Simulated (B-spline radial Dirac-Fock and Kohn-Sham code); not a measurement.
**Core and valence levels of At⁶⁰⁺**

System: astatine as At⁶⁰⁺, 1s2 2s2 2p6 3s2 3p6 3d7; nuclear rms radius 5.5391 fm (A = 210).

Input of the calculation (task.json; shells as n, l, electrons):

```json
{"items": [{
  "Z": 85,
  "q": 60,
  "cfg": [[1, 0, 2], [2, 0, 2], [2, 1, 6], [3, 0, 2], [3, 1, 6], [3, 2, 7]],
  "A": 210,
  "rrms": 5.5391,
  "do": ["binding"]
}]}
```

Command: `python xray_run.py task.json out`

These are calculated numbers from a radial finite-basis atomic code; the model is relaxed Dirac-Fock hole states (ΔSCF) with Breit and QED corrections and a finite nucleus. The model has no electron correlation. Energies are counted from the vacuum level.

All terms are in eV, carry their sign (relaxation lowers the binding energy) and add up to the binding energy; ⟨r⟩ is the mean radius of the orbital in the initial state.

```
subshell  −ε (Koopmans)  relaxation    Gaunt  retardation      QED  binding energy  ⟨r⟩ (bohr)
       K       100398.3      -49.94  -402.50        37.87  -193.96         99789.7       0.015
      L1        21533.8      -16.24   -48.08         3.58   -30.93         21442.1       0.063
      L2        20853.5      -20.31   -80.11         7.77    -1.55         20759.3       0.052
      L3        18226.8      -16.69   -52.69        11.76    -3.85         18165.3       0.061
      M1         7947.4       -2.38   -11.10         0.97    -7.86          7927.0       0.160
      M2         7654.8       -2.98   -18.12         1.72    -0.72          7634.7       0.150
      M3         7008.5       -2.29   -11.94         2.86    -1.20          6995.9       0.165
    M4,5         6508.0       -3.22    -7.17         1.10     0.19          6498.9       0.147
```

For the deepest level, K (1s), the Breit terms make up -0.365 % of the binding energy, QED -0.194 % and orbital relaxation -0.050 %.

Going to the tabulated ground configuration of the next ion removes an electron from M4,5 (3d), computed at 6498.9 eV. NIST lists 6445 ± 10 eV as the ionisation energy of this species (theoretical), -53.93 eV from the computed value. Where a p, d or f shell is open in either ion the computed value averages over both j values and all terms, while the table refers to the lowest levels; that difference holds spin-orbit splitting (largest in heavy or highly charged ions), term energies where several electrons share open shells, and correlation, and it can reach 10 % or more.
